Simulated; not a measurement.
`FC(F)(F)C[O][Ti]([F])([F])[F]` + NH₃ → `[NH2][Ti]([F])([F])[F]` + `OCC(F)(F)F`  (ligand exchange at a Ti–O bond)

Program: an electronic-structure code. Geometries: PBE0-D4/def2-TZVP. ΔE: electronic, gas phase. CCSD(T)/CBS is the MP2 limit (def2-TZVPP, def2-QZVPP) plus CCSD(T) − MP2 in def2-TZVPP, frozen cores. This one scheme is used for every species. Functionals use def2-TZVPP. HSE06 is defined as in plane-wave codes. For Ti outer-core shells are correlated without core-valence functions, which leaves a few kJ/mol of doubt a bond. Scalar relativity is left out up to krypton. Each species was taken in one conformer, which may not be the lowest.

```json
{"level": "r2SCAN-D4", "ΔE (kJ/mol)": "64.7", "difference from CCSD(T)/CBS": "3.7"}
{"level": "HSE06-D4", "ΔE (kJ/mol)": "59.9", "difference from CCSD(T)/CBS": "-1.1"}
{"level": "ωB97X-V", "ΔE (kJ/mol)": "61.8", "difference from CCSD(T)/CBS": "0.8"}
{"level": "PBE", "ΔE (kJ/mol)": "58.9", "difference from CCSD(T)/CBS": "-2.1"}
{"level": "r2SCANh", "ΔE (kJ/mol)": "61.6", "difference from CCSD(T)/CBS": "0.6"}
{"level": "BHLYP", "ΔE (kJ/mol)": "58.5", "difference from CCSD(T)/CBS": "-2.5"}
{"level": "HF/def2-SVP", "ΔE (kJ/mol)": "66.1", "difference from CCSD(T)/CBS": "5.1"}
{"level": "CCSD/def2-TZVPP", "ΔE (kJ/mol)": "62.1", "difference from CCSD(T)/CBS": "1.1"}
{"level": "HF/def2-QZVPP", "ΔE (kJ/mol)": "61.4", "difference from CCSD(T)/CBS": "0.4"}
{"level": "MP2/def2-QZVPP", "ΔE (kJ/mol)": "63.5", "difference from CCSD(T)/CBS": "2.5"}
{"level": "CCSD(T)/CBS", "ΔE (kJ/mol)": "61.0", "difference from CCSD(T)/CBS": "0"}
```

Largest T1 diagnostic among the species: 0.024, so the coupled-cluster value is less sure than usual.

At CCSD(T), def2-SVP lies +17.7 kJ/mol from the extrapolated value and def2-TZVPP +3.3 kJ/mol. The D4 term adds +5.4 kJ/mol with B3LYP and +3.6 kJ/mol with PBE0; it sums over pairs of atoms, weighted by their polarisabilities, and B3LYP, whose exchange is more repulsive, gets the larger term.

B3LYP here is the variant with VWN-RPA as its local correlation; programs differ in this.

CCSD(T)/CBS has its own doubt, a few kJ/mol and more with outer-core shells, so smaller differences from it don't rank the levels.

Wall-clock times of runs on species here (4 to 12 atoms): PBE0-D4/def2-TZVPP single point (4 runs), 0.46 to 8 s each on 2 to 4 threads, plus one NVIDIA H100 GPU for one of the runs; CCSD(T)/def2-SVP single point (4 runs), 0.51 to 11 s each on 2 to 4 threads, plus one NVIDIA H100 GPU for one of the runs; PBE0-D4/def2-TZVP relaxation (4 runs), 2.4 to 55 s each on 2 to 4 threads, plus one NVIDIA H100 GPU for one of the runs; CCSD(T)/def2-TZVPP single point (4 runs), 1.6 s to 3.7 min each on 2 to 4 threads, plus one NVIDIA H100 GPU for one of the runs. They ran on AMD EPYC 7R13 or AMD EPYC 9R45 (where recorded). Some hosts and some GPUs were shared with other jobs. The program was a development build.
